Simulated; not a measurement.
Reaction (formal loss of a carbene): `[CH3][Al]([SiH3])[Cl]` → `[SiH3][AlH][Cl]` + `[CH2]` (triplet)

Calculated with an electronic-structure code (gas phase, PBE0-D4/def2-TZVP geometries, no zero-point term in ΔE). CCSD(T)/CBS is the MP2 limit (def2-TZVPP, def2-QZVPP) plus CCSD(T) − MP2 in def2-TZVPP, frozen cores. This one scheme is used for every species. Triplets are unrestricted, without spin–orbit coupling.

`[CH3][Al]([SiH3])[Cl]`:

```xyz
10

C    -1.527    1.203   -0.135
Al   -0.017    0.318    0.707
Si    1.422   -1.339   -0.384
Cl    0.439    0.800    2.710
H    -2.264    0.467   -0.473
H    -1.204    1.752   -1.026
H    -2.025    1.904    0.537
H     2.501   -1.844    0.506
H     2.060   -0.754   -1.600
H     0.614   -2.507   -0.842
```

`[SiH3][AlH][Cl]`:

```xyz
7

Si    0.327   -0.703    0.774
Al   -0.596    0.771   -0.946
Cl    0.713    2.220   -1.729
H     0.807    0.098    1.935
H     1.489   -1.462    0.232
H    -0.677   -1.685    1.271
H    -2.062    0.761   -1.537
```

`[CH2]` (triplet):

Cartesian coordinates in Å:
```
C -0.023 0.269 -0.057
H 0.142 -0.327 -0.941
H -0.118 0.058 0.997
```

| species | CCSD(T)/CBS(def2) energy (Eh) |
| --- | --- |
| `[CH3][Al]([SiH3])[Cl]` | -1032.60718 |
| `[SiH3][AlH][Cl]` | -993.32756 |
| `[CH2]` (triplet) | -39.09499 |

Problem. Work out ΔE.

Solution. ΔE = (-993.32756) + (-39.09499) − (-1032.60718) = 0.18463 Eh = +484.7 kJ/mol.

Largest T1 diagnostic among the species: 0.011.

In def2-TZVPP, CCSD(T) changes the Hartree–Fock value by +142.8 kJ/mol (the triples alone add +12.0 kJ/mol) and MP2 changes it by +158.0 kJ/mol. From BLYP to BHLYP (50 % exact exchange), in def2-TZVPP and without D4, ΔE moves by −8.9 kJ/mol. The D4 term adds +8.9 kJ/mol with B3LYP and +5.0 kJ/mol with PBE0; it sums over pairs of atoms, weighted by their polarisabilities, and B3LYP, whose exchange is more repulsive, gets the larger term.

B3LYP here is the variant with VWN-RPA as its local correlation; programs differ in this.

Wall-clock times of runs on species here (3 to 10 atoms): PBE0-D4/def2-TZVPP single point (3 runs), 0.5 to 3 s each; CCSD(T)/def2-QZVPP single point, 5.5 s; PBE0-D4/def2-TZVP relaxation (3 runs), 2.4 to 20 s each; MP2/def2-QZVPP single point (2 runs), 11 to 16 s each; CCSD(T)/def2-TZVPP single point (3 runs), 1 to 37 s each; PBE0-D4/def2-TZVP vibrational analysis (3 runs), 1.9 s to 1.9 min each. They ran on 2 threads of AMD EPYC 7R13 (where recorded). Some hosts were shared, and the program was a development build.
